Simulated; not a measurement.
Reactions of C2H7BF2Si, SMILES `C[Si](C)(F)BF`.

Gas-phase electronic energies from the program, PBE0-D4/def2-TZVP geometries. CCSD(T)/CBS is the MP2 limit (def2-TZVPP, def2-QZVPP) plus CCSD(T) − MP2 in def2-TZVPP, frozen cores. This one scheme is used for every species. DFT in def2-TZVPP. Elements past krypton have def2 core potentials. For Br, Ga, I, Mg outer-core shells are correlated without core-valence functions, which leaves a few kJ/mol of doubt a bond. Scalar relativity is left out up to krypton. Each species was taken in one conformer, which may not be the lowest.

```tsv
reaction	CCSD/CBS(def2) (kcal/mol)	r2SCAN-D4 (kcal/mol)	CCSD(T)/CBS(def2) (kcal/mol)
`C[Si](C)(F)BF` + `N#CN` → `N#CBF` + `C[Si](C)(N)F`	-47.9	-44.3	-47.8
`C[Si](C)(F)BF` + `N[SiH]([SiH3])Br` → `C[Si](C)(F)Br` + `N[SiH]([SiH3])BF`	-2.0	-3.2	-2.2
`C[Si](C)(F)BF` + `BN[SiH3]` → `FBN[SiH3]` + `B[Si](C)(C)F`	-0.6	-0.4	-0.1
`C[Si](C)(F)BF` + `N[SiH2]I` → `C[Si](C)(F)I` + `N[SiH2]BF`	-0.7	-0.8	-0.9
`C[Si](C)(F)BF` + `C=[C](O)[GaH2]` → `C[Si](C)(F)[GaH2]` + `C=C(O)BF`	-15.3	-16.9	-15.1
`C[Si](C)(F)BF` + `F[Si](Cl)(Cl)Cl` → `C[Si](C)(F)F` + `FB[Si](Cl)(Cl)Cl`	-8.9	-9.3	-8.9
`C[Si](C)(F)BF` + `[F][MgH]` → `B[Si](C)(C)F` + `[F][Mg][F]`	-9.5	-7.2	-9.1
`C[Si](C)(F)BF` + `[GaH3]` → `C[Si](C)(F)[GaH2]` + `BF`	-9.3	-8.5	-9.5
`C[Si](C)(F)BF` + `C[SiH](N)[AlH2]` → `C[Si](C)(F)[AlH2]` + `C[SiH](N)BF`	0.9	1.1	1.0
`C[Si](C)(F)BF` + `OCF` → `OCBF` + `C[Si](C)(F)F`	-60.4	-59.0	-59.8
```

Largest T1 diagnostic: 0.015, for `N#CBF`.

Wall times of runs on species here (3 to 13 atoms): PBE0-D4/def2-TZVPP single point (28 runs), 0.3 to 6.5 s each on 2 to 4 threads, plus one NVIDIA H100 GPU for 2 of the runs; PBE0-D4/def2-TZVP vibrational analysis (20 runs), 2.1 s to 2.8 min each on 2 to 4 threads, plus one NVIDIA H100 GPU for one of the runs. They ran on various AMD EPYC, Arm Neoverse and Intel Xeon processors (where recorded). Some hosts and some GPUs were shared, so the times are rough. The program was a development build.
